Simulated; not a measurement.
Species: C$_{7}$H$_{5}$F$_{3}$O, SMILES `Oc1ccc(C(F)(F)F)cc1` (H–O–C–C torsion 0°) (charge 0, multiplicity 1).

Q: Give a relaxed geometry from PBE0-D3(BJ)/def2-SVP.

A: This is not unique; one that fits is the end point of this relaxation, one of several conformers (outside a Z-matrix the atoms follow the SMILES, hydrogens last).
Cartesian coordinates (Å) in one orientation:
```xyz
16

O      3.189     0.182    -0.052
C      1.847     0.093    -0.065
C      1.172    -1.111    -0.294
C     -0.218    -1.141    -0.298
C     -0.948     0.025    -0.075
C     -2.445    -0.014    -0.027
F     -2.986     1.113    -0.506
F     -2.901    -0.157     1.226
F     -2.940    -1.033    -0.737
C     -0.272     1.228     0.149
C      1.115     1.266     0.155
H      3.572    -0.687    -0.215
H      1.740    -2.028    -0.473
H     -0.741    -2.082    -0.483
H     -0.840     2.146     0.313
H      1.656     2.198     0.325
```
